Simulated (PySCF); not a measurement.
PySCF input file for SiHF₂Br, SMILES F[SiH](F)Br, r2SCAN/def2-TZVPD. Coordinates come from a ωB97X-D3(BJ)/def2-SVP optimisation.

```python
import numpy as np
from pyscf import gto, scf, dft, lo
from pyscf.data import radii
from pyscf.prop.polarizability import rks as pol

mol = gto.M(
    atom='''
    Si   -0.92247501   -0.37339522    0.00000000
    F    -1.58630989    0.30859741   -1.29567535
    F    -1.58630989    0.30859741    1.29567535
    Br    1.21900422    0.04254670   -0.00000000
    H    -1.19691956   -1.81635477    0.00000001
    ''',
    basis='def2-TZVPD',
    charge=0,
    spin=0,
    symmetry=True,
    max_memory=1600,
    verbose=4,
)
mf = dft.RKS(mol, xc='r2scan').density_fit(auxbasis='def2-universal-jkfit')
mf.grids.level = 4
mf.conv_tol = 1e-10
mf.max_cycle = 100
mf.kernel()
mf.analyze()

# [left out here: the lines that compute and print the populations, bond orders and multipoles]
```

Output:

```
[...]
MO #110 (A" #41), energy= 1.39222374699543 occ= 0
MO #111 (A' #70), energy= 1.39394584618054 occ= 0
MO #112 (A" #42), energy= 1.45095863663605 occ= 0
MO #113 (A' #71), energy= 1.46274761149774 occ= 0
MO #114 (A' #72), energy= 1.50911066946294 occ= 0
MO #115 (A" #43), energy= 1.51167942640098 occ= 0
MO #116 (A' #73), energy= 1.5407528967635 occ= 0
MO #117 (A" #44), energy= 1.54161067341889 occ= 0
MO #118 (A' #74), energy= 1.57558725550322 occ= 0
MO #119 (A' #75), energy= 1.58268835747108 occ= 0
MO #120 (A" #45), energy= 1.61154590514044 occ= 0
MO #121 (A' #76), energy= 1.62803298978582 occ= 0
MO #122 (A" #46), energy= 1.65089718103654 occ= 0
MO #123 (A' #77), energy= 1.65267428821413 occ= 0
MO #124 (A" #47), energy= 1.76177853579316 occ= 0
MO #125 (A' #78), energy= 1.78312631413824 occ= 0
MO #126 (A' #79), energy= 1.82369116186938 occ= 0
MO #127 (A" #48), energy= 1.82836536061787 occ= 0
MO #128 (A' #80), energy= 1.88605240952717 occ= 0
MO #129 (A' #81), energy= 2.00079134582025 occ= 0
MO #130 (A" #49), energy= 2.03933070568599 occ= 0
MO #131 (A" #50), energy= 2.05092049152544 occ= 0
MO #132 (A' #82), energy= 2.05444758369354 occ= 0
MO #133 (A" #51), energy= 2.27517752161793 occ= 0
MO #134 (A' #83), energy= 2.27807686585469 occ= 0
MO #135 (A" #52), energy= 2.32797680316515 occ= 0
MO #136 (A' #84), energy= 2.34388634113685 occ= 0
MO #137 (A' #85), energy= 2.39243127178964 occ= 0
MO #138 (A' #86), energy= 2.39498495172146 occ= 0
MO #139 (A" #53), energy= 2.52523865683253 occ= 0
MO #140 (A" #54), energy= 2.54713715418283 occ= 0
MO #141 (A' #87), energy= 2.56723289918975 occ= 0
MO #142 (A' #88), energy= 2.67141651710863 occ= 0
MO #143 (A' #89), energy= 2.72147870130344 occ= 0
MO #144 (A" #55), energy= 2.87036283840629 occ= 0
MO #145 (A' #90), energy= 2.97760983307293 occ= 0
MO #146 (A" #56), energy= 3.44880319464237 occ= 0
MO #147 (A' #91), energy= 3.45314181552725 occ= 0
MO #148 (A" #57), energy= 3.47394146609486 occ= 0
MO #149 (A' #92), energy= 3.48285644847621 occ= 0
MO #150 (A' #93), energy= 3.83834076042187 occ= 0
MO #151 (A" #58), energy= 3.91356610853889 occ= 0
MO #152 (A' #94), energy= 4.16982832598688 occ= 0
MO #153 (A" #59), energy= 4.20989901147611 occ= 0
MO #154 (A" #60), energy= 4.21245583884087 occ= 0
MO #155 (A' #95), energy= 4.21544155330866 occ= 0
MO #156 (A' #96), energy= 4.27326795540522 occ= 0
MO #157 (A' #97), energy= 4.35557206734753 occ= 0
MO #158 (A" #61), energy= 4.4440676111324 occ= 0
MO #159 (A' #98), energy= 6.26079571562316 occ= 0
MO #160 (A' #99), energy= 6.35356277198275 occ= 0
MO #161 (A" #62), energy= 6.40039502366514 occ= 0
MO #162 (A" #63), energy= 6.92953097900721 occ= 0
MO #163 (A" #64), energy= 6.93979748782251 occ= 0
MO #164 (A" #65), energy= 6.94060639889926 occ= 0
MO #165 (A' #100), energy= 6.94102316226833 occ= 0
MO #166 (A' #101), energy= 6.94728511158904 occ= 0
MO #167 (A" #66), energy= 6.95960167438481 occ= 0
MO #168 (A' #102), energy= 6.96239547081553 occ= 0
MO #169 (A' #103), energy= 7.00740830013237 occ= 0
MO #170 (A" #67), energy= 7.05887675839568 occ= 0
MO #171 (A' #104), energy= 7.0643292404477 occ= 0
MO #172 (A' #105), energy= 7.08094248690522 occ= 0
MO #173 (A" #68), energy= 7.08541156278493 occ= 0
MO #174 (A' #106), energy= 7.20648554794115 occ= 0
MO #175 (A" #69), energy= 7.38817439894973 occ= 0
MO #176 (A' #107), energy= 7.60226254305062 occ= 0
MO #177 (A" #70), energy= 8.51677645562756 occ= 0
MO #178 (A" #71), energy= 8.52534252459377 occ= 0
MO #179 (A' #108), energy= 8.52946362344629 occ= 0
MO #180 (A' #109), energy= 8.54940839692357 occ= 0
MO #181 (A" #72), energy= 8.66460038893559 occ= 0
MO #182 (A" #73), energy= 8.67529160294565 occ= 0
MO #183 (A' #110), energy= 8.68257041678817 occ= 0
MO #184 (A' #111), energy= 8.7268513590334 occ= 0
MO #185 (A' #112), energy= 8.78823829651573 occ= 0
MO #186 (A" #74), energy= 8.99578313850429 occ= 0
MO #187 (A' #113), energy= 11.7299928720256 occ= 0
MO #188 (A' #114), energy= 57.1315683517517 occ= 0
MO #189 (A" #75), energy= 57.3183994476864 occ= 0
 ** Mulliken pop on meta-lowdin orthogonal AOs  **
 ** Mulliken pop  **
pop of  0 Si 1s           1.99998
pop of  0 Si 2s           1.99975
pop of  0 Si 3s           0.88260
pop of  0 Si 4s           0.00771
pop of  0 Si 5s           0.00081
pop of  0 Si 6s           0.00039
pop of  0 Si 2px          1.99991
pop of  0 Si 2py          1.99991
pop of  0 Si 2pz          1.99991
pop of  0 Si 3px          0.53146
pop of  0 Si 3py          0.69619
pop of  0 Si 3pz          0.41412
pop of  0 Si 4px          0.01271
pop of  0 Si 4py          0.01286
pop of  0 Si 4pz          0.00863
pop of  0 Si 5px          0.00116
pop of  0 Si 5py          0.00148
pop of  0 Si 5pz          0.00360
pop of  0 Si 6px          0.00004
pop of  0 Si 6py          0.00009
pop of  0 Si 6pz          0.00017
pop of  0 Si 3dxy         0.01105
pop of  0 Si 3dyz         0.00983
pop of  0 Si 3dz^2        0.01552
pop of  0 Si 3dxz         0.01383
pop of  0 Si 3dx2-y2      0.01542
pop of  0 Si 4dxy         0.00222
pop of  0 Si 4dyz         0.00241
pop of  0 Si 4dz^2        0.00432
pop of  0 Si 4dxz         0.00345
pop of  0 Si 4dx2-y2      0.00452
pop of  0 Si 5dxy         0.00040
pop of  0 Si 5dyz         0.00111
pop of  0 Si 5dz^2        0.00130
pop of  0 Si 5dxz         0.00110
pop of  0 Si 5dx2-y2      0.00090
pop of  0 Si 4f-3         0.00107
pop of  0 Si 4f-2         0.00027
pop of  0 Si 4f-1         0.00076
pop of  0 Si 4f+0         0.00208
pop of  0 Si 4f+1         0.00103
pop of  0 Si 4f+2         0.00159
pop of  0 Si 4f+3         0.00111
pop of  1 F 1s            1.99996
pop of  1 F 2s            1.84962
pop of  1 F 3s            0.00245
pop of  1 F 4s            0.00084
pop of  1 F 5s            0.00052
pop of  1 F 6s            0.00022
pop of  1 F 2px           1.88920
pop of  1 F 2py           1.89393
pop of  1 F 2pz           1.82555
pop of  1 F 3px           0.00287
pop of  1 F 3py           0.00321
pop of  1 F 3pz           0.00098
pop of  1 F 4px           0.00118
pop of  1 F 4py           0.00119
pop of  1 F 4pz           0.00154
pop of  1 F 5px           0.00069
pop of  1 F 5py           0.00062
pop of  1 F 5pz           0.00054
pop of  1 F 3dxy          0.00116
pop of  1 F 3dyz          0.00281
pop of  1 F 3dz^2         0.00299
pop of  1 F 3dxz          0.00278
pop of  1 F 3dx2-y2       0.00095
pop of  1 F 4dxy          0.00049
pop of  1 F 4dyz          0.00099
pop of  1 F 4dz^2         0.00111
pop of  1 F 4dxz          0.00099
pop of  1 F 4dx2-y2       0.00047
pop of  1 F 5dxy          0.00018
pop of  1 F 5dyz          0.00030
pop of  1 F 5dz^2         0.00038
pop of  1 F 5dxz          0.00036
pop of  1 F 5dx2-y2       0.00027
pop of  1 F 4f-3          0.00001
pop of  1 F 4f-2          0.00007
pop of  1 F 4f-1          0.00007
pop of  1 F 4f+0          0.00005
pop of  1 F 4f+1          0.00007
pop of  1 F 4f+2          0.00004
pop of  1 F 4f+3          0.00001
pop of  2 F 1s            1.99996
pop of  2 F 2s            1.84962
pop of  2 F 3s            0.00245
pop of  2 F 4s            0.00084
pop of  2 F 5s            0.00052
pop of  2 F 6s            0.00022
pop of  2 F 2px           1.88920
pop of  2 F 2py           1.89393
pop of  2 F 2pz           1.82555
pop of  2 F 3px           0.00287
pop of  2 F 3py           0.00321
pop of  2 F 3pz           0.00098
pop of  2 F 4px           0.00118
pop of  2 F 4py           0.00119
pop of  2 F 4pz           0.00154
pop of  2 F 5px           0.00069
pop of  2 F 5py           0.00062
pop of  2 F 5pz           0.00054
pop of  2 F 3dxy          0.00116
pop of  2 F 3dyz          0.00281
pop of  2 F 3dz^2         0.00299
pop of  2 F 3dxz          0.00278
pop of  2 F 3dx2-y2       0.00095
pop of  2 F 4dxy          0.00049
pop of  2 F 4dyz          0.00099
pop of  2 F 4dz^2         0.00111
pop of  2 F 4dxz          0.00099
pop of  2 F 4dx2-y2       0.00047
pop of  2 F 5dxy          0.00018
pop of  2 F 5dyz          0.00030
pop of  2 F 5dz^2         0.00038
pop of  2 F 5dxz          0.00036
pop of  2 F 5dx2-y2       0.00027
pop of  2 F 4f-3          0.00001
pop of  2 F 4f-2          0.00007
pop of  2 F 4f-1          0.00007
pop of  2 F 4f+0          0.00005
pop of  2 F 4f+1          0.00007
pop of  2 F 4f+2          0.00004
pop of  2 F 4f+3          0.00001
pop of  3 Br 1s           1.99997
pop of  3 Br 2s           1.99931
pop of  3 Br 3s           1.99864
pop of  3 Br 4s           1.90201
pop of  3 Br 5s           0.00254
pop of  3 Br 6s           0.00177
pop of  3 Br 7s           0.00061
pop of  3 Br 2px          1.99998
pop of  3 Br 2py          1.99998
pop of  3 Br 2pz          1.99998
pop of  3 Br 3px          1.99974
pop of  3 Br 3py          1.99981
pop of  3 Br 3pz          1.99981
pop of  3 Br 4px          1.48809
pop of  3 Br 4py          1.89715
pop of  3 Br 4pz          1.90524
pop of  3 Br 5px          0.00432
pop of  3 Br 5py          0.00203
pop of  3 Br 5pz          0.00096
pop of  3 Br 6px          0.00074
pop of  3 Br 6py          0.00049
pop of  3 Br 6pz          0.00045
pop of  3 Br 7px          0.00072
pop of  3 Br 7py          0.00015
pop of  3 Br 7pz          0.00010
pop of  3 Br 3dxy         1.99986
pop of  3 Br 3dyz         1.99989
pop of  3 Br 3dz^2        1.99987
pop of  3 Br 3dxz         1.99986
pop of  3 Br 3dx2-y2      1.99985
pop of  3 Br 4dxy         0.00437
pop of  3 Br 4dyz         0.00045
pop of  3 Br 4dz^2        0.00317
pop of  3 Br 4dxz         0.00401
pop of  3 Br 4dx2-y2      0.00819
pop of  3 Br 5dxy         0.00073
pop of  3 Br 5dyz         0.00011
pop of  3 Br 5dz^2        0.00017
pop of  3 Br 5dxz         0.00057
pop of  3 Br 5dx2-y2      0.00039
pop of  3 Br 6dxy         0.00036
pop of  3 Br 6dyz         0.00003
pop of  3 Br 6dz^2        0.00007
pop of  3 Br 6dxz         0.00030
pop of  3 Br 6dx2-y2      0.00018
pop of  3 Br 7dxy         0.00019
pop of  3 Br 7dyz         0.00001
pop of  3 Br 7dz^2        0.00001
pop of  3 Br 7dxz         0.00025
pop of  3 Br 7dx2-y2      0.00005
pop of  3 Br 4f-3         0.00066
pop of  3 Br 4f-2         0.00008
pop of  3 Br 4f-1         0.00005
pop of  3 Br 4f+0         0.00023
pop of  3 Br 4f+1         0.00062
pop of  3 Br 4f+2         0.00032
pop of  3 Br 4f+3         0.00086
pop of  4 H 1s            1.10094
pop of  4 H 2s            0.00530
pop of  4 H 3s            0.00118
pop of  4 H 2px           0.00123
pop of  4 H 2py           0.00494
pop of  4 H 2pz           0.00080
pop of  4 H 3px           0.00122
pop of  4 H 3py           0.00113
pop of  4 H 3pz           0.00079
 [note: PySCF takes these on meta-Lowdin orbitals]
 ** Mulliken atomic charges  **
charge of    0Si =      1.33122
charge of    1F =     -0.49166
charge of    2F =     -0.49166
charge of    3Br =     -0.23036
charge of    4H =     -0.11755
Dipole moment(X, Y, Z, Debye):  0.38693, -1.21192, -0.00000
Mulliken charges [ 0.7454 -0.2647 -0.2647 -0.2028 -0.0132] spin [0. 0. 0. 0. 0.]
lowdin charges [ 1.000e-04 -1.852e-01 -1.852e-01  3.889e-01 -1.860e-02] spin [0. 0. 0. 0. 0.]
meta_lowdin charges [ 1.3312 -0.4917 -0.4917 -0.2304 -0.1175] spin [0. 0. 0. 0. 0.]
IAO charges [ 1.4284 -0.5217 -0.5217 -0.2326 -0.1523] spin [0. 0. 0. 0. 0.]
bond order Si1-F2: Mayer 1.066, Wiberg (Lowdin) 1.826
bond order Si1-F3: Mayer 1.066, Wiberg (Lowdin) 1.826
bond order F2-F3: Mayer 0.018, Wiberg (Lowdin) 0.211
bond order Si1-Br4: Mayer 1.091, Wiberg (Lowdin) 1.975
bond order F2-Br4: Mayer 0.021, Wiberg (Lowdin) 0.235
bond order F3-Br4: Mayer 0.021, Wiberg (Lowdin) 0.235
bond order Si1-H5: Mayer 0.986, Wiberg (Lowdin) 0.790
bond order F2-H5: Mayer 0.011, Wiberg (Lowdin) 0.142
bond order F3-H5: Mayer 0.011, Wiberg (Lowdin) 0.142
bond order Br4-H5: Mayer 0.032, Wiberg (Lowdin) 0.160
dipole / D [ 0.3869 -1.2119 -0.    ] traceless quadrupole (Buckingham) / D A [[ 0.3878  3.1554  0.    ]
 [ 3.1554  2.4966  0.    ]
 [ 0.      0.     -2.8844]]
ESP charges [ 0.3242 -0.1526 -0.1526 -0.0479  0.0289]
Isotropic polarizability 45.77117089
Polarizability anisotropy 13.0541189001
```

Self-consistency was reached.

Cost: around 2.6 core-minutes (rough).
